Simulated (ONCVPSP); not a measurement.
**Np, ONCV: configuration errors across variants**

ONCVPSP 4.0.1 input, shortened (lines: element, Z, core and valence counts, functional; n l f; lmax; l rc ep ncon nbas qcut; lloc lpopt rc5 dvloc0; l nproj debl; icmod fcfact rcfact), revPBE, fully relativistic:

```
  Np 93.00   13    5  -102130      upf
    1    0    2.00
    2    0    2.00
    2    1    6.00
    3    0    2.00
    3    1    6.00
    3    2   10.00
    4    0    2.00
    4    1    6.00
    4    2   10.00
    4    3   14.00
    5    0    2.00
    5    1    6.00
    5    2   10.00
    5    3    4.00
    6    0    2.00
    6    1    6.00
    6    2    1.00
    7    0    2.00
    3
    0    2.30    0.00    4    8    6.40
    1    2.85    0.00    4    8    4.60
    2    2.50    0.00    5    8    3.70
    3    1.25    0.00    4    8    9.30
    4    5    0.80    1.00
    0    2    2.30
    1    3    2.10
    2    2    3.90
    3    2    2.20
    0    0.00    0.00
```

Open shells are filled in proportion to 2j + 1.

All-electron excitation energies from the reference (eV): (1) 5f4 6s2 6p6 6d1 7s1 6.748; (2) 5f4 6s2 6p6 6d1 7s0 18.868; (3) 5f4 6s2 6p6 6d1 7s0 7p2 6.533.

A true bound ghost makes a file unfit for plane-wave use even where its test errors are small: the radial tests pick states by their node count and pass the ghost by.

Errors AE − PS in meV (a dash: test not solved or not reliable):

```tsv
change	(1)	(2)	(3)	bound ghosts	GHOST(+) flags above zero
base	0.0	+0.8	+0.2	s, p3/2, d5/2, p1/2, d3/2	s, p3/2, f7/2, f5/2
p: qcut 2.7	-0.3	-1.9	-2.2	s, p3/2, d5/2, p1/2, d3/2	s, p3/2, f7/2, f5/2
p: qcut 3.5	0.0	+0.5	+0.2	s, p3/2, d5/2, p1/2, d3/2	s, p3/2, f7/2, f5/2
p: qcut 4.4	0.0	+0.9	+0.1	s, p3/2, d5/2, p1/2, d3/2	s, p3/2, f7/2, f5/2
p: qcut 4.8	0.0	+0.8	+0.2	s, p3/2, d5/2, p1/2, d3/2	s, p3/2, f7/2, f5/2
p: qcut 5.5	0.0	+0.7	+0.2	s, p3/2, d5/2, p1/2, d3/2	s, f7/2, f5/2
p: qcut 6.7	-0.1	+0.1	0.0	s, p3/2, d5/2, p1/2, d3/2	s, p3/2, f7/2, f5/2
```

Problem. Give the same row for: p: qcut 6.2.

Solution. 0.0, +0.5, 0.0; bound ghosts: s, p3/2, d5/2, p1/2, d3/2; GHOST(+) flags above zero: s, f7/2, f5/2.

Run times: 8 timed runs behind this took 11 to 12 s of wall time each (median 11 s), on one thread (processor not recorded).
